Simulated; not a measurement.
Basis sets compared for Cu(NCMe)(OH) (C2H4CuNO). The state is a singlet with charge 0. Geometry r2SCAN-D4/def2-SVP. The program on 4 threads of Intel Xeon 6975P-C on a shared host; times are rough, and most runs start from earlier orbitals.

```xyz
9

Cu    1.531    1.005   -1.175
N     0.254    0.144   -0.272
C    -0.579   -0.414    0.327
C    -1.610   -1.106    1.069
H    -2.081   -1.874    0.436
H    -2.388   -0.399    1.399
H    -1.181   -1.597    1.956
O     2.769    1.812   -2.137
H     3.284    2.429   -1.602
```

Binding counts from free atoms (Cu doublet, N quartet, C triplet, H doublet, O triplet) in the same basis, without a counterpoise term.

```csv
level,functions,energy (Eh),HOMO (eV),LUMO (eV),binding per atom (eV),wall time
PBE-D4/def2-SVP,107,-1848.2531,-3.96,-1.36,4.23,0.5 s
PBE-D4/def2-TZVP,193,-1848.7562,-4.48,-1.63,4.17,1 s
r2SCAN-D4/def2-TZVP,193,-1849.1095,-4.63,-1.43,4.04,1.6 s
PBE0-D4/def2-SVP,107,-1848.2512,-5.26,-0.53,4.04,0.75 s
PBE0-D4/def2-TZVP,193,-1848.7422,-5.78,-0.73,3.99,1.4 s
```

Estimate the rows for PBE-D4/def2-TZVPD, r2SCAN-D4/def2-TZVPD, PBE0-D4/def2-TZVPD.


```csv
level,functions,energy (Eh),HOMO (eV),LUMO (eV),binding per atom (eV),wall time
PBE-D4/def2-TZVPD,235,-1848.7623,-4.67,-1.74,4.19,1.3 s
r2SCAN-D4/def2-TZVPD,235,-1849.1143,-4.78,-1.52,4.05,2.3 s
PBE0-D4/def2-TZVPD,235,-1848.7473,-5.94,-0.85,4.01,1.9 s
```
